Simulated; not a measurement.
The numbers below are computed, except where a source is named.
Exchange energies: the exact (Fock) value of the Kohn-Sham orbitals and density-functional approximations, as 100 (|E| - |E exact|)/|E exact|, negative where the magnitude is too small. Species: Fr+ [Rn]; Sr+ [Kr] 5s1; Rf2+ [Rn] 5f14 7s2. Level of theory: non-relativistic Kohn-Sham, PBE, spin-polarised, spherical densities, point nucleus (a radial shooting solver on a logarithmic mesh with Libxc functionals). Every spin shell is full or empty, so the densities are truly spherical. Functionals are evaluated on that one density, not self-consistently.

exact (hartree): Fr+ -394.255; Sr+ -101.776; Rf2+ -527.453
LDA: Fr+ -3.71; Sr+ -5.44; Rf2+ -3.35
revPBE: Fr+ -0.30; Sr+ -0.25; Rf2+ -0.24
RPBE: Fr+ -0.27; Sr+ -0.18; Rf2+ -0.21
PW86: Fr+ -0.46; Sr+ -0.01; Rf2+ -0.45
EV93: Fr+ -0.59; Sr+ -0.08; Rf2+ -0.54
revTPSS: Fr+ -0.94; Sr+ -0.84; Rf2+ -0.86
Tao-Mo: Fr+ -0.87; Sr+ -0.70; Rf2+ -0.80
TASK: Fr+ -1.79; Sr+ -2.42; Rf2+ -1.63

Timing: 3 timed runs behind this needed 0.25 to 0.45 s of wall time each, on one thread (processor not recorded).
